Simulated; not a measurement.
Coupled-cluster run, BrNO (`O=NBr`).

```yaml
crystal:
  periodic: [false, false, false]
  atoms:
    - {symbol: O, position_ang: [0.942060, -0.646173, 0.448748]}
    - {symbol: N, position_ang: [-0.044642, -0.636516, -0.092775]}
    - {symbol: Br, position_ang: [-0.897418, 1.282689, -0.355972]}
basis:
  gaussian: {orbitals: def2-QZVPP}
correlation: {method: ccsd_t}
```

```sh
$ dft run in.yaml --threads 4 --pin off --events-out ev --progress --plain --max-ram 10444MiB
```

Output of the program, abridged:

```
Functional definition: HF
1329 factors; integrals over basis functions are off by at most 1.1e-3 eV
mean field evaluation 1: about -73515.7130 eV, gradient 2.9e1 eV
mean field evaluation 2: about -73515.8157 eV, gradient 2.9e1 eV
mean field evaluation 4: about -73517.7962 eV, gradient 3.2e0 eV
mean field evaluation 8: about -73517.8709 eV, gradient 1.1e0 eV
mean field evaluation 16: about -73517.8849 eV, gradient 2.8e-6 eV
mean field -73517.88487915 eV, -2701.7324370967 hartree, gradient 3.0e-6 eV, S^2 0.000000; 0 other end points of the search recorded, 0 dependent functions left out; unrestricted orbitals would lower it
11 core orbitals not correlated: weight in the atoms' cores, before any rotation towards them, 1.000 or more for the frozen orbitals, at most 0.000 for the correlated occupied ones
reference -73517.88487915 eV, -2701.7324370967 hartree; 14, 14 occupied and 178, 178 virtual orbitals, 1329 factors
second order -29.00980934 eV of doubles, -0.00000000 eV of singles
cycle   1  -27.25594629 eV  change     1.8e0 eV  update   1.4e-1
cycle   2  -27.99576700 eV  change   -7.4e-1 eV  update   5.7e-2
cycle   3  -28.18111089 eV  change   -1.9e-1 eV  update   2.4e-2
cycle   4  -28.15578819 eV  change    2.5e-2 eV  update   9.2e-3
cycle   5  -28.15033795 eV  change    5.5e-3 eV  update   6.5e-3
cycle   6  -28.15573610 eV  change   -5.4e-3 eV  update   3.8e-3
cycle   7  -28.15615430 eV  change   -4.2e-4 eV  update   2.1e-3
cycle   8  -28.15511092 eV  change    1.0e-3 eV  update   8.4e-4
cycle   9  -28.15493933 eV  change    1.7e-4 eV  update   2.5e-4
cycle  10  -28.15524502 eV  change   -3.1e-4 eV  update   1.1e-4
cycle  11  -28.15509662 eV  change    1.5e-4 eV  update   5.1e-5
cycle  12  -28.15514968 eV  change   -5.3e-5 eV  update   2.4e-5
cycle  13  -28.15514360 eV  change    6.1e-6 eV  update   1.1e-5
perturbative correction -1.18059364 eV, -0.0433860161 hartree
Total energy: -73547.22061640 eV, -2702.8105055560 hartree
```

Hardware: 4 threads of an Arm Neoverse V1 on a shared host. Wall time 24 s, peak host memory 1.8 GiB.

Correlation energy per correlated electron: -1.048 eV. T1 diagnostic: 0.0175.
